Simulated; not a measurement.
All-electron atom: As3+ in [Ar] 3d10 4s2. Calculated with a radial shooting solver on a logarithmic mesh with Libxc functionals: Dirac Kohn-Sham, HCTH/407, spin-unpolarised, spherical densities, finite nucleus; Fermi nuclear charge, rms radius 4.0968 fm.

Spin-orbit splittings of the eigenvalues, e(l+1/2) - e(l-1/2), with zeta = 2 splitting/(2l+1) and mean radii in bohr:

[
 {"shell": "2p", "occ.": "6", "splitting (eV)": "36.59", "zeta (eV)": "24.39", "<r> j=l-1/2": "0.1746", "<r> j=l+1/2": "0.1782"},
 {"shell": "3p", "occ.": "6", "splitting (eV)": "5.044", "zeta (eV)": "3.363", "<r> j=l-1/2": "0.6082", "<r> j=l+1/2": "0.6187"},
 {"shell": "3d", "occ.": "10", "splitting (eV)": "0.7442", "zeta (eV)": "0.2977", "<r> j=l-1/2": "0.6647", "<r> j=l+1/2": "0.6691"}
]

Timing: the calculation behind this took 0.09 s of wall time on one thread of AMD EPYC 7R43. The host was shared with other jobs, which can slow a run.
